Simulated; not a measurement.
Isoelectronic series with 45 electrons, all held in the configuration [Kr] 4d9, which need not be the ground one along the series. All-electron calculation, Dirac Kohn-Sham, PBE, spin-unpolarised, spherical densities, finite nucleus; open shells are shared between the two j in proportion to 2j + 1; Fermi nuclear charge, rms radius of each element as measured or else 0.836 A^(1/3) + 0.57 fm. Program: a radial shooting solver on a logarithmic mesh with Libxc functionals. Total energies (hartree) and mean radii <r> (bohr) (* marks an orbital that is empty in some or all of the ions):

\begin{tabular}{lrrrrr}
ion & E (hartree) & 4f7/2* & 4f5/2* & 4d5/2 & 4d3/2 \\ \hline
Gd19+ & -11149.0413 & 0.5867 & 0.5838 & 0.5795 & 0.5724 \\
Hf27+ & -14759.8262 & 0.4515 & 0.4486 & 0.4691 & 0.4621 \\
Hg35+ & -18981.3107 & 0.3705 & 0.3675 & 0.3949 & 0.3877 \\
Ra43+ & -23873.6249 & 0.3155 & 0.3123 & 0.3412 & 0.3338 \\
Cm51+ & -29521.3237 & 0.2753 & 0.2719 & 0.3004 & 0.2926 \\
Rf59+ & -36043.6544 & 0.2444 & 0.2408 & 0.2683 & 0.2601 \\
Cn67+ & -43618.9024 & 0.2199 & 0.2160 & 0.2423 & 0.2336 \\
\end{tabular}

Cost: 7 timed runs behind this took 0.15 to 0.16 s of wall time each (median 0.16 s), on one thread (processor not recorded).
